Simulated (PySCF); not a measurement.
PySCF input (TPSS/def2-TZVPD):

```python
from pyscf import gto, scf, dft

mol = gto.M(
    atom='''
    In   -0.00000000   -0.00000000   -1.45502438
    I     0.00000000    0.00000000    1.34521122
    ''',
    basis='def2-tzvpd',
    ecp='def2-tzvp',
    charge=0,
    spin=2,
    symmetry='C2v',
    verbose=4,
)

mf = dft.UKS(mol, xc='tpss').density_fit(auxbasis='def2-universal-jkfit')
mf.grids.level = 3
mf.conv_tol = 1e-9
mf.max_cycle = 100
mf.max_memory = 1500
mf.kernel()
if not mf.converged:
    mf = mf.newton()
    mf.kernel(mf.make_rdm1())
mf.analyze()
```

Output:

```
PySCF version 2.14.0

[INPUT] verbose = 4
[INPUT] num. atoms = 2
[INPUT] num. electrons = 46
[INPUT] charge = 0
[INPUT] spin (= nelec alpha-beta = 2S) = 2
[INPUT] symmetry C2v subgroup None
[INPUT] Mole.unit = angstrom
[INPUT] Symbol           X                Y                Z      unit          X                Y                Z       unit  Magmom
[INPUT]  1 In     0.000000000000   0.000000000000  -1.455024380000 AA    0.000000000000   0.000000000000  -2.749597582765 Bohr   0.0
[INPUT]  2 I      0.000000000000   0.000000000000   1.345211220000 AA    0.000000000000   0.000000000000   2.542080785492 Bohr   0.0

nuclear repulsion = 99.2123790344641
point group symmetry = Coov, use subgroup C2v
symmetry origin: [0.00000000e+00 0.00000000e+00 7.41069045e-10]
symmetry axis x: [1. 0. 0.]
symmetry axis y: [0. 1. 0.]
symmetry axis z: [0. 0. 1.]
num. orbitals of irrep A1 = 49
num. orbitals of irrep A2 = 12
num. orbitals of irrep B1 = 27
num. orbitals of irrep B2 = 27
number of shells = 37
number of NR pGTOs = 201
number of NR cGTOs = 115
basis = def2-tzvpd
ecp = def2-tzvp

******** <class 'pyscf.df.df_jk.DFSymAdaptedUKS'> ********
method = DFSymAdaptedUKS
initial guess = minao
damping factor = 0
level_shift factor = 0
DIIS = <class 'pyscf.scf.diis.CDIIS'>
diis_start_cycle = 1
diis_space = 8
diis_damp = 0
SCF conv_tol = 1e-09
SCF conv_tol_grad = None
SCF max_cycles = 100
direct_scf = False
number electrons alpha = 24  beta = 22
XC library pyscf.dft.libxc version 7.1.2
    S. Lehtola, C. Steigemann, M. J. T. Oliveira, and M. A. L. Marques,  SoftwareX 7, 1–5 (2018)
XC functionals = tpss
    J. Tao, J. P. Perdew, V. N. Staroverov, and G. E. Scuseria,  Phys. Rev. Lett. 91, 146401 (2003)
    J. P. Perdew, J. Tao, V. N. Staroverov, and G. E. Scuseria,  J. Chem. Phys. 120, 6898 (2004)
    J. Tao, J. P. Perdew, V. N. Staroverov, and G. E. Scuseria,  Phys. Rev. Lett. 91, 146401 (2003)
    J. P. Perdew, J. Tao, V. N. Staroverov, and G. E. Scuseria,  J. Chem. Phys. 120, 6898 (2004)
radial grids:
    Treutler-Ahlrichs [JCP 102, 346 (1995); DOI:10.1063/1.469408] (M4) radial grids

becke partition: Becke, JCP 88, 2547 (1988); DOI:10.1063/1.454033
pruning grids: <function nwchem_prune>
grids dens level: 3
symmetrized grids: C2v
atomic radii adjust function: <function treutler_atomic_radii_adjust>
small_rho_cutoff = 0
Freeze 0 electrons in irreps []
[...]
WARN: beta-A1 LUMO -0.21960610948703 < system HOMO -0.118897600485959

Extra cycle  E= -487.626615498422  delta_E= 3.37e-11  |g|= 7.96e-06  |ddm|= 2.64e-05
converged SCF energy = -487.626615498422  <S^2> = 2.0042554  2S+1 = 3.0028356
**** SCF Summaries ****
Total Energy =                        -487.626615498421984
Nuclear Repulsion Energy =              99.212379034464107
One-electron Energy =                -1050.266099127352845
Two-electron Energy =                  463.427104594466755
Two-electron Coulomb Energy =          502.133445042359028
DFT Exchange-Correlation Energy =      -38.706340447892288
HOMO-LUMO gap [eV] =                    -2.740418113926778
Wave-function symmetry = B1
alpha occupancy for each irrep:     A1   A2   B1   B2
                                    11    2    6    5
beta  occupancy for each irrep:     A1   A2   B1   B2
                                    10    2    5    5
**** MO energy ****
alpha MO #1 (A1 #1), energy= -6.65847133488562 occ= 1
alpha MO #2 (A1 #2), energy= -4.71680751644936 occ= 1
alpha MO #3 (B2 #1), energy= -4.70445099791706 occ= 1
alpha MO #4 (B1 #1), energy= -4.70327249009632 occ= 1
alpha MO #5 (A1 #3), energy= -4.5333847952496 occ= 1
alpha MO #6 (B2 #2), energy= -2.96961276272761 occ= 1
alpha MO #7 (A1 #4), energy= -2.9662417941452 occ= 1
alpha MO #8 (B1 #2), energy= -2.95921182308427 occ= 1
alpha MO #9 (A1 #5), energy= -1.8317359606599 occ= 1
alpha MO #10 (B2 #3), energy= -1.82832877288923 occ= 1
alpha MO #11 (B1 #3), energy= -1.82736068509911 occ= 1
alpha MO #12 (A2 #1), energy= -1.81703285420663 occ= 1
alpha MO #13 (A1 #6), energy= -1.81701253905447 occ= 1
alpha MO #14 (A1 #7), energy= -0.719712653212819 occ= 1
alpha MO #15 (B2 #4), energy= -0.715605168145917 occ= 1
alpha MO #16 (A2 #2), energy= -0.70906956113099 occ= 1
alpha MO #17 (B1 #4), energy= -0.70709160496369 occ= 1
alpha MO #18 (A1 #8), energy= -0.706746916335775 occ= 1
alpha MO #19 (A1 #9), energy= -0.646094167491664 occ= 1
alpha MO #20 (A1 #10), energy= -0.36697540764702 occ= 1
alpha MO #21 (A1 #11), energy= -0.263066213492748 occ= 1
alpha MO #22 (B2 #5), energy= -0.258786156300274 occ= 1
alpha MO #23 (B1 #5), energy= -0.256784341841477 occ= 1
alpha MO #24 (B1 #6), energy= -0.118897600485959 occ= 1
alpha MO #25 (B2 #6), energy= -0.107686742442671 occ= 0
alpha MO #26 (A1 #12), energy= -0.0555639948046123 occ= 0
alpha MO #27 (A1 #13), energy= -0.0115682012462388 occ= 0
alpha MO #28 (A1 #14), energy= 0.018963849712482 occ= 0
alpha MO #29 (B1 #7), energy= 0.0221577575135798 occ= 0
alpha MO #30 (B2 #7), energy= 0.0223848215365425 occ= 0
alpha MO #31 (A2 #3), energy= 0.031990957128988 occ= 0
alpha MO #32 (A1 #15), energy= 0.0344586847703541 occ= 0
alpha MO #33 (A1 #16), energy= 0.0435486147341591 occ= 0
alpha MO #34 (B1 #8), energy= 0.044643980305179 occ= 0
alpha MO #35 (B2 #8), energy= 0.0476177900460222 occ= 0
alpha MO #36 (A1 #17), energy= 0.0723879467921744 occ= 0
alpha MO #37 (B1 #9), energy= 0.0860546438950074 occ= 0
alpha MO #38 (B2 #9), energy= 0.0865318052370769 occ= 0
alpha MO #39 (A2 #4), energy= 0.0998912288984424 occ= 0
alpha MO #40 (A1 #18), energy= 0.100673688945945 occ= 0
alpha MO #41 (A1 #19), energy= 0.11873424184909 occ= 0
alpha MO #42 (B1 #10), energy= 0.122904864156588 occ= 0
alpha MO #43 (B2 #10), energy= 0.123466523767263 occ= 0
alpha MO #44 (A1 #20), energy= 0.164743538270494 occ= 0
alpha MO #45 (A2 #5), energy= 0.195613930114687 occ= 0
alpha MO #46 (A1 #21), energy= 0.200095808275561 occ= 0
alpha MO #47 (A1 #22), energy= 0.218932154922619 occ= 0
alpha MO #48 (B1 #11), energy= 0.220371710476514 occ= 0
alpha MO #49 (B2 #11), energy= 0.225043210910893 occ= 0
alpha MO #50 (B2 #12), energy= 0.272067647251886 occ= 0
alpha MO #51 (B1 #12), energy= 0.273914653253997 occ= 0
alpha MO #52 (A1 #23), energy= 0.277608332974035 occ= 0
alpha MO #53 (A1 #24), energy= 0.312468546820577 occ= 0
alpha MO #54 (A2 #6), energy= 0.342431282631439 occ= 0
alpha MO #55 (A1 #25), energy= 0.342697355609638 occ= 0
alpha MO #56 (B1 #13), energy= 0.362847034090523 occ= 0
alpha MO #57 (B2 #13), energy= 0.362984617644463 occ= 0
alpha MO #58 (A1 #26), energy= 0.443733464229628 occ= 0
alpha MO #59 (B2 #14), energy= 0.501669489813443 occ= 0
alpha MO #60 (B1 #14), energy= 0.502364101471191 occ= 0
alpha MO #61 (A1 #27), energy= 0.554290168250234 occ= 0
alpha MO #62 (A2 #7), energy= 0.633366871964375 occ= 0
alpha MO #63 (A1 #28), energy= 0.635724575694047 occ= 0
alpha MO #64 (A1 #29), energy= 0.64068159787487 occ= 0
alpha MO #65 (B1 #15), energy= 0.648226768427019 occ= 0
alpha MO #66 (B2 #15), energy= 0.650178181869346 occ= 0
alpha MO #67 (B2 #16), energy= 0.650974979286815 occ= 0
alpha MO #68 (B1 #16), energy= 0.653390963563293 occ= 0
alpha MO #69 (A1 #30), energy= 0.78579934390638 occ= 0
alpha MO #70 (B1 #17), energy= 0.825268128947132 occ= 0
alpha MO #71 (B2 #17), energy= 0.825273024992807 occ= 0
alpha MO #72 (A2 #8), energy= 0.836579033568859 occ= 0
alpha MO #73 (A1 #31), energy= 0.837114617216173 occ= 0
alpha MO #74 (B2 #18), energy= 0.954918254440363 occ= 0
alpha MO #75 (B1 #18), energy= 0.9577258314156 occ= 0
alpha MO #76 (A1 #32), energy= 0.957919041964623 occ= 0
alpha MO #77 (A2 #9), energy= 0.967996047058084 occ= 0
alpha MO #78 (A1 #33), energy= 0.970299584932059 occ= 0
alpha MO #79 (B2 #19), energy= 0.989115806608946 occ= 0
alpha MO #80 (B1 #19), energy= 0.99283368472241 occ= 0
alpha MO #81 (A1 #34), energy= 1.10766940520335 occ= 0
alpha MO #82 (B2 #20), energy= 1.19828697991772 occ= 0
alpha MO #83 (B1 #20), energy= 1.2009199497293 occ= 0
alpha MO #84 (A1 #35), energy= 1.43171842615768 occ= 0
alpha MO #85 (A2 #10), energy= 1.45668571992028 occ= 0
alpha MO #86 (A1 #36), energy= 1.45677442941706 occ= 0
alpha MO #87 (B2 #21), energy= 1.50881548745689 occ= 0
alpha MO #88 (B1 #21), energy= 1.51075730959846 occ= 0
alpha MO #89 (A1 #37), energy= 1.55469352319391 occ= 0
alpha MO #90 (B1 #22), energy= 2.10694496379502 occ= 0
alpha MO #91 (B2 #22), energy= 2.10738742375149 occ= 0
alpha MO #92 (A2 #11), energy= 2.11227021462308 occ= 0
alpha MO #93 (A1 #38), energy= 2.11316511717821 occ= 0
alpha MO #94 (B2 #23), energy= 2.17167231697495 occ= 0
alpha MO #95 (B1 #23), energy= 2.18217226448552 occ= 0
alpha MO #96 (A1 #39), energy= 2.31006768560538 occ= 0
alpha MO #97 (A1 #40), energy= 2.62688007238588 occ= 0
alpha MO #98 (A2 #12), energy= 2.972159011444 occ= 0
alpha MO #99 (A1 #41), energy= 2.97218328238414 occ= 0
alpha MO #100 (B2 #24), energy= 2.97322429426376 occ= 0
alpha MO #101 (B1 #24), energy= 2.97322443163728 occ= 0
alpha MO #102 (B2 #25), energy= 3.02953121599832 occ= 0
[...]
```

This is an excited triplet: at this geometry the singlet lies 2.95 eV lower at CCSD(T)/CBS(def2-TZVPPD,def2-QZVPPD).
